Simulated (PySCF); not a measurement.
PySCF was given this input:
```python
from pyscf import gto, scf, dft

mol = gto.Mole()
mol.atom = '''
    C    -0.00357870   -0.00388384   -0.43701688
    C     0.00895947    0.00972339    1.09409525
    F     0.00349931    1.23991186   -0.85620868
    F     1.06817651   -0.64032281   -0.84821731
    F    -1.09243569   -0.62211898   -0.83068599
    N     0.01827385    0.01983196    2.23153038
    H     0.02663717    0.02890836    3.25282500
'''
mol.basis = '6-31g*'
mol.charge = 1
mol.verbose = 4
mol.build()

mf = dft.RKS(mol)
mf.xc = 'pbe0'
mf = mf.density_fit(auxbasis='def2-universal-jkfit')
mf.kernel()
```

Task: What is the computed Mulliken (on the basis functions themselves) charges in atom order (DF-PBE0/6-31G* in PySCF)?

Result: C1 1.09, C2 0.54, F3 -0.22, F4 -0.22, F5 -0.22, N6 -0.47, H7 0.49

Task: Give the number of basis functions at the level DF-PBE0/6-31G*.

Result: 86
